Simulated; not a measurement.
Molecule: CsF, net charge 0, singlet state. SMILES: [F][Cs]

Atoms: Cs1, F2. Bonds: Cs1-F2.

Optimised bond lengths (Å) and angles (degrees) at several levels: PBE/def2-TZVP with the program; r2SCAN/def2-TZVP with the program; MP2/def2-TZVP with the program. The MP2 run froze 5 orbitals (F 1s and the Cs 5s and 5p semicore shells) and correlated only the 4 fluoride valence orbitals. Leaving the Cs semicore uncorrelated tends to lengthen the bond, so the difference from the DFT values reflects this frozen core as well as the method.

```csv
coordinate,PBE/def2-TZVP,r2SCAN/def2-TZVP,MP2/def2-TZVP
Cs1-F2,2.389,2.390,2.459
```
